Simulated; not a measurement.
# Worked example: the enthalpy of C2H4F2 + SiF4 → CHF3 + Si(CH3)F3

Gas-phase species: C2H4F2 `CC(F)F`, singlet; SiF4 (silicon tetrafluoride) `F[Si](F)(F)F`, singlet; CHF3 (trifluoromethane) `FC(F)F`, singlet; Si(CH3)F3, singlet. The partners trade CH3 for F: C–CH3 and Si–F bonds give way to C–F and Si–CH3.

Shapes, held fixed at every level: PBE0-D4/def2-TZVP. Programs: an electronic-structure code. The zero-point and thermal terms to 298 K, harmonic and unscaled (PBE0-D4/def2-TZVP), stand in the table.

At MP2/def2-SVP; 1 Eh = 2625.50 kJ/mol:

```
  species  energy (Eh)  H(298 K) − E (kJ/mol)  tabulated ΔfH (kJ/mol)
   C2H4F2  -277.378216                  172.9                  -500.5
     SiF4  -687.353985                   48.7                 -1614.9
     CHF3  -337.186711                   78.4                  -695.9
Si(CH3)F3  -627.502034                  140.1                 -1232.7
```

Q: Work out the reaction enthalpy at 298 K from the calculation and from the table of heats.

A: 
1. Electronic: (-337.186711) + (-627.502034) − [(-277.378216) + (-687.353985)] = 0.043456 Eh = +114.1 kJ/mol.
2. Zero-point and thermal: (78.4) + (140.1) − [(172.9) + (48.7)] = -3.1 kJ/mol.
3. Computed ΔH = +111.0 kJ/mol.
4. From the heats of formation (Active Thermochemical Tables, NIST-JANAF tables): (-695.9) + (-1232.7) − [(-500.5) + (-1614.9)] = +186.8 kJ/mol.
5. Computed less tabulated: -75.8 kJ/mol. Tabulated heats carry uncertainties of their own. The tabulated value of Si(CH3)F3 is in doubt (older tables, estimates, or at odds with other calculations) and kept here. A CCSD(T) estimate of the basis-set limit misses the table by more than it usually does here, so one of the tabulated heats may be at fault.

Wall time of the runs with 5 to 8 atoms in the input: CCSD(T)/def2-SVP single point (4 runs), 0.5 to 2.8 s each; PBE0-D4/def2-TZVP vibrational analysis (4 runs), 11 to 87 s each. They ran on 2 to 4 threads of Arm Neoverse V2 (where recorded). Each time covers all that its run computed. Some hosts were shared with other jobs. The program was a development build.
